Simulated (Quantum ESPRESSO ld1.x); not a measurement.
Question: The mean radii <r> (bohr) of the occupied orbitals of an atom or ion are listed with their occupations. Calculated with ld1.x of Quantum ESPRESSO 7.5: Dirac Kohn-Sham, LDA (Slater exchange, VWN5 correlation), spin-unpolarised, spherical densities, point nucleus.

| orbital | occ. | <r> |
|---|---|---|
| 1s1/2 | 2 | 0.01529 |
| 2s1/2 | 2 | 0.06359 |
| 2p1/2 | 2 | 0.05197 |
| 2p3/2 | 4 | 0.06127 |
| 3s1/2 | 2 | 0.1654 |
| 3p1/2 | 2 | 0.1560 |
| 3p3/2 | 4 | 0.1729 |
| 3d3/2 | 4 | 0.1498 |
| 3d5/2 | 6 | 0.1549 |
| 4s1/2 | 2 | 0.3633 |
| 4p1/2 | 2 | 0.3634 |
| 4p3/2 | 4 | 0.3986 |
| 4d3/2 | 4 | 0.4002 |
| 4d5/2 | 6 | 0.4113 |
| 4f5/2 | 6 | 0.4150 |
| 4f7/2 | 8 | 0.4209 |
| 5s1/2 | 2 | 0.7886 |
| 5p1/2 | 2 | 0.8340 |
| 5p3/2 | 4 | 0.9207 |
| 5d3/2 | 4 | 1.104 |
| 5d5/2 | 6 | 1.142 |
| 6s1/2 | 2 | 1.955 |
| 6p1/2 | 2 | 2.374 |
| 6p3/2 | 3 | 2.764 |

Name the element and its charge. Open shells, if any, fill j = l - 1/2 first.

Answer: Z = 85, astatine, charge 0: At in [Hg] 6p5. The 1s radius gives Z: for a bare nucleus <r> = (2 gamma + 1)/(2Z) with gamma = sqrt(1 - (Z/c)^2), 0.01511 bohr for Z = 85, and screening makes it slightly larger (0.01529 here). The occupations add up to 85, and the charge is Z minus that.

Time and hardware: the run behind this took 1.1 s on one thread (processor not recorded).
